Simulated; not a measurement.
Values are calculated unless marked as measured or tabulated.
Ionisation ladder of nickel, from Ni to Ni21+. Each ion is in the ground configuration listed by NIST, and IE = E(next ion) - E(this ion). Level of theory: Dirac Kohn-Sham, relativistic LDA (MacDonald-Vosko exchange, VWN5 correlation), spin-unpolarised, spherical densities, finite nucleus; open shells fill j = l - 1/2 first; Fermi nuclear charge, rms radius 3.7757 fm (a radial shooting solver on a logarithmic mesh with Libxc functionals).

| species | configuration | E (hartree) | IE, Delta-SCF (eV) | -e(HOMO) (eV) | HOMO | <r> HOMO (bohr) | IE, NIST (eV) | kind | error (eV) |
|---|---|---|---|---|---|---|---|---|---|
| Ni | [Ar] 3d8 4s2 | -1516.84806 | 6.601 | 5.847 | 4s1/2 | 2.79 | 7.640 | exp. | -1.038 |
| Ni+ | [Ar] 3d9 | -1516.60546 | 20.605 | 13.210 | 3d5/2 | 1.08 | 18.169 | exp. | +2.436 |
| Ni2+ | [Ar] 3d8 | -1515.84825 | 37.694 | 28.607 | 3d5/2 | 0.971 | 35.19 | exp. | +2.507 |
| Ni3+ | [Ar] 3d7 | -1514.46304 | 57.746 | 47.270 | 3d5/2 | 0.897 | 54.9 | semi-emp. | +2.826 |
| Ni4+ | [Ar] 3d6 | -1512.34089 | 80.322 | 68.641 | 3d5/2 | 0.841 | 76.1 | semi-emp. | +4.262 |
| Ni5+ | [Ar] 3d5 | -1509.38910 | 105.14 | 92.376 | 3d5/2 | 0.795 | 108 | semi-emp. | -2.9 |
| Ni6+ | [Ar] 3d4 | -1505.52524 | 132.41 | 118.61 | 3d3/2 | 0.755 | 132 | theory | +0.4 |
| Ni7+ | [Ar] 3d3 | -1500.65942 | 161.27 | 146.53 | 3d3/2 | 0.722 | 162 | theory | -0.7 |
| Ni8+ | [Ar] 3d2 | -1494.73290 | 191.96 | 176.32 | 3d3/2 | 0.693 | 193.2 | semi-emp. | -1.2 |
| Ni9+ | [Ar] 3d1 | -1487.67852 | 224.40 | 207.89 | 3d3/2 | 0.668 | 224.7 | semi-emp. | -0.3 |
| Ni10+ | [Ar] | -1479.43205 | 319.80 | 303.42 | 3p3/2 | 0.676 | 320 | semi-emp. | +0.3 |
| Ni11+ | [Ne] 3s2 3p5 | -1467.67963 | 353.14 | 336.33 | 3p3/2 | 0.663 | 351.6 | semi-emp. | +1.5 |
| Ni12+ | [Ne] 3s2 3p4 | -1454.70204 | 387.30 | 370.09 | 3p3/2 | 0.651 | 384.5 | semi-emp. | +2.8 |
| Ni13+ | [Ne] 3s2 3p3 | -1440.46889 | 422.24 | 404.65 | 3p3/2 | 0.640 | 429 | semi-emp. | -7.1 |
| Ni14+ | [Ne] 3s2 3p2 | -1424.95195 | 461.56 | 443.50 | 3p1/2 | 0.624 | 463 | semi-emp. | -1.2 |
| Ni15+ | [Ne] 3s2 3p1 | -1407.98988 | 498.04 | 479.72 | 3p1/2 | 0.613 | 495 | semi-emp. | +2.6 |
| Ni16+ | [Ne] 3s2 | -1389.68738 | 571.54 | 553.69 | 3s1/2 | 0.617 | 571.1 | semi-emp. | +0.5 |
| Ni17+ | [Ne] 3s1 | -1368.68380 | 606.10 | 589.25 | 3s1/2 | 0.609 | 607.02 | semi-emp. | -0.9 |
| Ni18+ | [Ne] | -1346.41010 | 1540.3 | 1486.9 | 2p3/2 | 0.212 | 1540.1 | exp. | +0.2 |
| Ni19+ | [He] 2s2 2p5 | -1289.80583 | 1648.7 | 1594.1 | 2p3/2 | 0.208 | 1646 | semi-emp. | +2.7 |
| Ni20+ | [He] 2s2 2p4 | -1229.21828 | 1759.5 | 1703.7 | 2p3/2 | 0.205 | 1758 | semi-emp. | +1.5 |
| Ni21+ | [He] 2s2 2p3 | -1164.55822 | 1872.5 | 1815.7 | 2p3/2 | 0.201 | 1880 | semi-emp. | -7.5 |

Reference values: NIST Atomic Spectra Database (exp. = measured, semi-emp. = semi-empirical, theory = theoretical value adopted there). Errors are taken from the NIST values before rounding. The ionisation energy per charge of the ion left behind rises most, in proportion, at Ni18+ ([Ne]), from 33.672 to 81.067 eV. Against the entries that are not theoretical the mean signed error is +0.7 % and the largest -13.6 %. Spin polarisation and multiplet splitting are left out, so open shells lie too high by an amount that depends on their filling.

Beside tabulated values, note that spin-unpolarised runs miss the spin-polarisation part of the exchange energy of open shells.

Timing: 23 timed runs behind this took 0.04 to 0.1 s of wall time each (median 0.07 s), on one thread (processor not recorded).
